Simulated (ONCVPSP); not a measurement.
**Fr ONCV: all-electron and pseudo phase curves**

Fr (Z = 87), optimised norm-conserving Vanderbilt (ONCV), made with ONCVPSP 4.0.1 (PBE, fully relativistic). Core [Xe] 4f14 5d10 6s2, reference 6p6 7s1. Waves: 7s: rc 3.50 bohr, ncon 3, nbas 7, qcut 2 1/bohr, 3 projectors, debl 0.9 Ha; 6p: rc 2.80 bohr, ncon 3, nbas 8, qcut 5.8 1/bohr, 1 projector; d scattering state at 0.43 Ha: rc 3.30 bohr, ncon 4, nbas 9, qcut 2.7 1/bohr, 3 projectors, debl 0.9 Ha. Local part: polynomial inside 2.45 bohr (lpopt 2, dvloc0 -1 Ha). Core correction: Teter function, fcfact 2.75, rcfact 1.6.

Open shells are filled in proportion to 2j + 1.

The phase is arctan(r·R′/R) of the radial function R(r), unwrapped; energies in Ha, scanned from -2 to 5 Ha. A pole is an energy at which the radial function vanishes at the test radius. The pseudo phase is shifted by a multiple of π to meet the all-electron one at the reference energy, and phase errors are pseudo minus all-electron; the curves can meet again beyond the range given. Levels narrower than the energy grid can be missing from the lists of poles.

| channel | radius (bohr) | reference energy (Ha) | poles, all-electron | poles, pseudo | unbroken range about the reference energy with phases within 0.05 rad | phase error 1 Ha above the reference energy (rad) |
| --- | --- | --- | --- | --- | --- | --- |
| s | 3.55 | -0.08 | -1.01, 1.02, 3.94 | -0.65, 1.02, 4.37 | -0.5 to 4.6 | +0.000 |
| p3/2 | 2.85 | -0.40 | 0.04, 3.57 | 0.03, 2.37 | below 0.6 | -0.040 |
| p1/2 | 2.85 | -0.57 | -0.28, 3.06 | -0.29, 2.19 | below 0.4 | -0.064 |
| d5/2 | 3.34 | 0.43 | 0.66, 3.20 | 0.66, 3.20 | below 4.3 | +0.000 |
| d3/2 | 3.34 | 0.43 | 0.61, 3.11 | 0.61, 3.11 | below 4.3 | +0.000 |

Note: ghosts flagged at negative energy: s at -18.1 eV; GHOST(+) flagged for s at 140.9 eV. A true bound ghost makes a file unfit for plane-wave use.

Phases in the d3/2 channel:

```tsv
E (Ha)	all-electron	pseudo
-1.98	1.391	1.389
-1.62	1.365	1.365
-1.26	1.328	1.328
-0.90	1.264	1.263
-0.54	1.114	1.113
-0.18	0.403	0.403
0.18	-1.223	-1.223
0.54	-1.540	-1.540
0.90	-1.695	-1.695
1.26	-1.949	-1.949
1.62	-3.519	-3.519
1.98	-4.429	-4.429
2.34	-4.587	-4.587
2.70	-4.659	-4.659
3.06	-4.706	-4.707
3.42	-4.749	-4.750
3.78	-4.799	-4.804
4.14	-4.886	-4.909
4.50	-5.177	-5.519
4.86	-7.159	-7.540
```

Cost: the ONCVPSP run behind this needed 7.6 s (wall time) on one thread (processor not recorded).
